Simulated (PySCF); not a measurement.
A ladder of Hamiltonians for Cm⁹²⁺ (curium, charge +92)

Occupied: 1s1/2, 2s1/2. Hartree-Fock calculated with PySCF 2.14 in an uncontracted even-tempered set (18 s from 32 bohr⁻², ratio 2.3; 16 p from 38 bohr⁻², ratio 2.3), Gaussian nucleus throughout. NR is non-relativistic, sf-X2C the spin-free one-electron X2C Hamiltonian, X2C adds the bare one-electron spin-orbit term, X2C-SNSO screens it by Boettger's factors, DC is four-component Dirac-Coulomb, and the Gaunt and Breit terms are added at first order (total energies over the DC spinors, levels after relaxing the spinors in that mean field). QED terms are absent. Levels marked empty are virtual spinors of this ion.

```csv
Hamiltonian,E (hartree),E − E(DC) (hartree),CPU seconds
NR,-11368.4813,1961.9701,0.38
sf-X2C,-13320.2321,10.2193,0.24
X2C,-13320.2321,10.2193,0.24
X2C-SNSO,-13320.2321,10.2193,0.24
DC,-13330.4514,0.0000,4.5
DC+Gaunt,-13312.7150,17.7364,7.8
DC+Breit,-13313.1380,17.3134,61
```

```tsv
level (eV)	NR	sf-X2C	X2C	X2C-SNSO	DC	DC+Gaunt	DC+Breit
1s1/2	-122720.6	-142418.5	-142418.5	-142418.5	-142658.8	-142236.1	-142241.7
2s1/2	-29925.7	-36069.5	-36069.5	-36069.5	-36104.0	-36049.0	-36054.7
2p1/2 (empty)	-29377.0	-31457.6	-35365.7	-35254.4	-35302.7	-35204.3	-35215.5
2p3/2 (empty)	-29377.0	-31457.6	-30157.4	-30181.8	-30188.7	-30142.4	-30154.0
3s1/2 (empty)	-13015.8	-15074.6	-15074.6	-15074.6	-15083.9	-15068.9	-15071.3
```

| interval (eV) | X2C | X2C-SNSO | DC | DC+Gaunt | DC+Breit |
| --- | --- | --- | --- | --- | --- |
| 2p3/2 − 2p1/2 | 5208 | 5073 | 5114 | 5062 | 5062 |

Weight of the small component: 1s1/2 0.141, 2s1/2 0.0356, 2p1/2 0.0353, 2p3/2 0.0301, 3s1/2 0.0148.

Koopmans' value for the highest occupied level at DC+Breit: 36054.7 eV, against an ionisation energy of 36000 ± 400 eV (theoretical estimate listed by NIST; NIST Atomic Spectra Database, ionization energies); the former lacks relaxation, correlation, QED and recoil.

The whole ladder took 76 s of wall time on 1 thread of Neoverse-V2 (shared host), launched as `OMP_NUM_THREADS=1 python relrun2.py TASK.json OUT` (a driver that calls PySCF for each Hamiltonian).
